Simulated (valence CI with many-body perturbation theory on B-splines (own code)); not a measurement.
Results of a calculation; reference values are marked as such.
## Fl XI: what the settings do

Method: configuration interaction combined with many-body perturbation theory (CI+MBPT): four valence electrons over a frozen Dirac-Fock core [Rn] 5f14, radial functions for each j: 6 s, 6 p, 5 d, 5 f, 1 g, with the one-electron correlation potential Σ1, the two-electron term Σ2, the three-electron term Σ3, Breit, model QED; selected CI, second order for the rest (own B-spline code, finite nucleus).

No measured levels were compared; by estimate terms of the open shell hold to 2 to 4 % of their energy, and close levels can change places. Only levels of the ground parity were solved; by the run's estimate the other parity begins above the list, which can be wrong where configurations are misplaced. The start configuration was taken from a lighter ion of the sequence.

The reference run has the lowest level (6d3/2^4) J=0 and an ionisation energy of 161.037 eV. Its largest variational space holds 10000 state functions.

Levels are named by their leading jj configuration (3d3/2^4 stands for four electrons in 3d with j = 3/2), which in mixed levels can hold well under half, so a name can repeat and another be missing. Letters in brackets count levels of one name in rising energy.

Changed runs:
A. scale of Σ1 1 → 0; scale of Σ2 1 → 0; three-electron term on → off
B. Breit term on → off; QED terms on → off
C. Davidson tolerance 2e-05 → 0.0003
D. scale of Σ2 1 → -1 (bad on purpose)

Excitation energies of the reference run in cm⁻¹, and shifts in cm⁻¹:

```
                    Level  Reference       A       B  C       D
      (6d3/2^3 6d5/2) J=1      37971   -3046    +454  0    -307
      (6d3/2^3 6d5/2) J=2      51960   -3325    +506  0    -287
      (6d3/2^3 6d5/2) J=4      52455   -3017    +478  0    -250
      (6d3/2^3 6d5/2) J=3      56394   -3142    +496  0    -133
(6d3/2^2 6d5/2^2) J=0 [a]      86528   -6885    +887  0   -2556
(6d3/2^2 6d5/2^2) J=2 [a]      87670   -6218    +845  0   -1617
(6d3/2^2 6d5/2^2) J=4 [a]      90094   -6312    +930  0   -1063
(6d3/2^2 6d5/2^2) J=3 [a]      91236   -5990    +905  0    -801
    (6d3/2^2 6d5/2^2) J=5      96980   -5953    +930  0    -542
    (6d3/2^2 6d5/2^2) J=1      98540   -6963    +881  0   -2398
    (6d3/2^2 6d5/2^2) J=6     101197   -6059    +951  0    -503
(6d3/2^2 6d5/2^2) J=3 [b]     104295   -6132    +888  0   -1276
   Ionisation energy (eV)    161.037  -3.022  +0.062  0  -1.920
```

No effect on these energies: C.

Cost: 5 timed runs behind this took 2 to 2.1 min of wall time each (median 2 min), on one thread of Arm Neoverse N1. The hosts were shared, so the times are rough.
